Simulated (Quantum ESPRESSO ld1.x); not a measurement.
Results of a calculation; reference values are marked as such.
Ar IV, 15 electrons, occupied as [Ne] 3s2 3p2 6d1 (not the ground configuration). Level of theory: scalar-relativistic Kohn-Sham, LDA (Slater exchange, Perdew-Zunger correlation), spin-polarised, spherical densities, point nucleus; open shells are filled with parallel spins first (ld1.x of Quantum ESPRESSO 7.5).

Unscreened Slater integrals over Kohn-Sham orbitals (hartree). They are taken over the spin-up orbitals.

F0(6d,6d): 0.084979
F2(6d,6d): 0.044069
F4(6d,6d): 0.031087
F0(6d,3p): 0.12735
F2(6d,3p): 0.015889
G1(6d,3p): 0.0051924
G3(6d,3p): 0.0049483
F0(6d,3s): 0.12804
G2(6d,3s): 0.0054345
F0(6d,2p): 0.13661
F2(6d,2p): 0.0080135
G1(6d,2p): 0.0064489
G3(6d,2p): 0.0036996
F0(3p,3p): 0.67665
F2(3p,3p): 0.34509
F0(3p,3s): 0.69612
G1(3p,3s): 0.46635
F0(3p,2p): 0.91285
F2(3p,2p): 0.18014
G0(3p,2p): 0.074232
G2(3p,2p): 0.075680
F0(3s,3s): 0.71782
F0(3s,2p): 0.94916
G1(3s,2p): 0.080395
F0(2p,2p): 2.4395
F2(2p,2p): 1.1346

Derived for the open shells (J is the average intra-shell exchange parameter used in DFT+U). 3p: J = F2/5 = 0.06902 hartree; in LS coupling 1D lies 6 F2/25 = 0.08282 hartree above 3P. 6d: Racah B = F2/49 - 5 F4/441 = 0.0005469 hartree, C = 35 F4/441 = 0.002467 hartree, C/B = 4.51, F4/F2 = 0.705, J = (F2 + F4)/14 = 0.005368 hartree.

Run time: the run behind this took 0.76 s on one thread of Intel Xeon at 2.6 GHz. The host was shared with other jobs.
